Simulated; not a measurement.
Input: A basis named .json is the Basis Set Exchange file of that set.

Input:
```yaml
crystal:
  periodic: [false, false, false]
  atoms:
    - {symbol: Si, position_ang: [1.19539252, -0.12168310, 0.01645495]}
    - {symbol: Si, position_ang: [-1.16229105, 0.12120571, -0.02749547]}
    - {symbol: H, position_ang: [2.12967456, 0.96629337, 0.36680398]}
    - {symbol: H, position_ang: [1.89726773, -1.39723520, -0.22779539]}
    - {symbol: H, position_ang: [-1.45318068, -0.20595896, 1.38667991]}
    - {symbol: H, position_ang: [-1.39983874, 1.52947855, -0.38173963]}
    - {symbol: H, position_ang: [-1.63734345, -0.88589432, -0.98938161]}
basis:
  gaussian:
    orbitals: cc-pV_Q+d_Z.json
hamiltonian:
  xc: pbe
total_charge: 1
magnetization: {spin_polarized: false}
correlation: {method: rpa, electrons: outside_noble_gas}
```

Predict the final energy.

-580.98933 Eh (RPA@PBE/cc-pV(Q+d)Z). The basis has 278 functions.
